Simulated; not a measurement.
All-electron atom: Ra33+ in [Kr] 4d10 4f9. Calculated with a radial shooting solver on a logarithmic mesh with Libxc functionals: non-relativistic Kohn-Sham, LDA (Slater exchange, Perdew-Wang correlation), spin-unpolarised, spherical densities, point nucleus; relativity is left out, which matters for an element this heavy.

X-ray form factor f0, the Fourier transform of the density (f0(0) = 55):

sin(theta)/lambda (1/angstrom),f0 (electrons)
0.05,54.916
0.1,54.663
0.15,54.247
0.2,53.672
0.25,52.945
0.3,52.077
0.4,49.960
0.5,47.425
0.6,44.588
0.8,38.484
1,32.512
1.25,26.123
1.5,21.346
2,15.845

Cost: the run behind this needed 0.08 s of wall time on one thread (processor not recorded).
